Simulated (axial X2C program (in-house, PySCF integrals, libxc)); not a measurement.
## Which molecule has these constants?

Calculated with an axial X2C code built on PySCF integrals, spin-free (one-electron X2C) or two-component (2c: spin–orbit coupling with atomic mean-field Coulomb and Gaunt terms, which also bring small scalar terms), in Dyall basis sets with cores contracted in-house; open shells are unrestricted.

A two-component PBE0 calculation in a Dyall 3-zeta basis gave Re = 2.953 Å, ωe = 125.8 cm⁻¹, De = 0.19 eV, Ω = 1.

Which molecule is it?
A. OH⁺
B. LiO⁺
C. FrO⁺
D. CsO⁺
E. KO⁺

E. The others have FrO⁺ 3.458 Å and 81.9 cm⁻¹ (Ω = 1); OH⁺ 1.033 Å and 3103.6 cm⁻¹ (Ω = 1); LiO⁺ 2.073 Å and 362.5 cm⁻¹ (Ω = 1); CsO⁺ 3.373 Å and 86.9 cm⁻¹ (Ω = 1).

Each entry is the lowest single determinant of a limited PBE0 search at one distance. De goes to single-determinant-based atoms at the same level (for ions the charge split of lowest energy) and is withheld (n/a) where an atom does not fit its ground term or J level. Main or longest-lived isotopes. One determinant is a doubtful description, or other states lie close, for KO⁺, FrO⁺, OH⁺, LiO⁺, CsO⁺; these need not be ground states, and all values refer to the states named. Some open-shell Ω = 0 determinants are out of reach, so the Ω given for KO⁺, FrO⁺, OH⁺, LiO⁺, CsO⁺ need not be the lowest component. With several unpaired electrons the Ω given is that of one determinant, not necessarily of the lowest component. Some light 2c atoms are not at their ground J level, so De misses part of their lowering (0.04 eV or less). The functionals have no current term, which raises determinants with orbital currents.

Run times: 5 timed runs behind this (inputs of 2 atoms) took 0.92 to 8.4 s of wall time each (median 3 s), on one thread of Arm Neoverse V1 (where recorded). Some hosts were shared, so the times are rough.
